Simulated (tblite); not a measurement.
Parent: `[CH2:1]=[C:2]([SiH3:3])[CH:4]=[O:5]` with C1–C2–C4–O5 180°, C3H6OSi.

The geometries are computed with GFN2-xTB (gas phase). One conformer each, not checked by frequencies here.

| coordinate of the parent | value |
| --- | --- |
| C1=C2 | 1.332 Å |
| C2–Si3 | 1.897 Å |
| C2–C4 | 1.459 Å |
| C4=O5 | 1.207 Å |
| C1–C2–Si3 | 127.0° |
| C1–C2–C4 | 120.5° |
| Si3–C2–C4 | 112.5° |
| C2–C4–O5 | 122.6° |

Problem. How does the shared frame change in `[CH2:1]=[C:2]([CH:3]=[O:4])[SiH2:5][S:6][CH3:7]` with C1–C2–C3–O4 176°, C1–C2–Si5–S6 -103°, C2–Si5–S6–C7 -86°, C4H8OSSi? Atoms pair as C1 = C1, C2 = C2, Si3 = Si5, C4 = C3, O5 = O4 (parent first).

Solution. 
```csv
parent,relative,value in the relative,change
C1=C2,C1=C2,1.333 Å,+0.001
C2–Si3,C2–Si5,1.899 Å,+0.002
C2–C4,C2–C3,1.460 Å,+0.001
C4=O5,C3=O4,1.208 Å,+0.001
C1–C2–Si3,C1–C2–Si5,125.2°,-1.8
C1–C2–C4,C1–C2–C3,120.1°,-0.4
Si3–C2–C4,Si5–C2–C3,114.7°,+2.2
C2–C4–O5,C2–C3–O4,123.2°,+0.6
```

No shared bond changes by more than 0.004 Å. Bonds of the relative outside the shared frame: Si5–S6 2.146, S6–C7 1.823 Å. Point group Cs → C1.

Problem. How does the shared frame change in `[CH2:1]=[C:2]([CH:3]=[O:4])[SiH2:5][CH:6]1[CH2:7][CH2:8][CH2:9][CH2:10]1` with C1–C2–C3–O4 177°, C1–C2–Si5–C6 4°, C2–Si5–C6–C7 -173°, Si5–C6–C7–C8 -167°, C6–C7–C8–C9 31°, C7–C8–C9–C10 -7°, C8–C9–C10–C6 -19°, C8H14OSi? Atoms pair as C1 = C1, C2 = C2, Si3 = Si5, C4 = C3, O5 = O4 (parent first).

Solution. 
| parent | relative | value in the relative | change |
| --- | --- | --- | --- |
| C1=C2 | C1=C2 | 1.332 Å | 0.000 |
| C2–Si3 | C2–Si5 | 1.898 Å | +0.001 |
| C2–C4 | C2–C3 | 1.459 Å | 0.000 |
| C4=O5 | C3=O4 | 1.206 Å | -0.001 |
| C1–C2–Si3 | C1–C2–Si5 | 128.4° | +1.4 |
| C1–C2–C4 | C1–C2–C3 | 120.2° | -0.3 |
| Si3–C2–C4 | Si5–C2–C3 | 111.4° | -1.1 |
| C2–C4–O5 | C2–C3–O4 | 122.8° | +0.2 |

No shared bond changes by more than 0.004 Å. Bonds of the relative outside the shared frame: Si5–C6 1.902, C6–C7 1.527, C7–C8 1.530, C8–C9 1.540, C9–C10 1.537, C6–C10 1.531 Å. Point group Cs → C1.

Problem. How does the shared frame change in `[CH2:1]=[C:2]([CH:3]=[O:4])[SiH2:5][CH2:6][CH2:7][CH3:8]` with C1–C2–C3–O4 179°, C1–C2–Si5–C6 -1°, C2–Si5–C6–C7 -171°, Si5–C6–C7–C8 -63°, C6H12OSi? Atoms pair as C1 = C1, C2 = C2, Si3 = Si5, C4 = C3, O5 = O4 (parent first).

Solution. 
| parent | relative | value in the relative | change |
| --- | --- | --- | --- |
| C1=C2 | C1=C2 | 1.331 Å | -0.001 |
| C2–Si3 | C2–Si5 | 1.898 Å | +0.001 |
| C2–C4 | C2–C3 | 1.458 Å | -0.001 |
| C4=O5 | C3=O4 | 1.206 Å | -0.001 |
| C1–C2–Si3 | C1–C2–Si5 | 128.2° | +1.2 |
| C1–C2–C4 | C1–C2–C3 | 120.2° | -0.3 |
| Si3–C2–C4 | Si5–C2–C3 | 111.6° | -0.9 |
| C2–C4–O5 | C2–C3–O4 | 122.8° | +0.2 |

No shared bond changes by more than 0.004 Å. Bonds of the relative outside the shared frame: Si5–C6 1.904, C6–C7 1.526, C7–C8 1.522 Å. Point group Cs → C1.

Cost: 4 timed runs behind this (GFN2-xTB geometry optimisation; inputs of 11 to 24 atoms) took 0.16 to 1.4 s of wall time each, on one thread of Arm Neoverse V1 or Intel Xeon Platinum 8488C. The hosts were shared, so the times are rough.
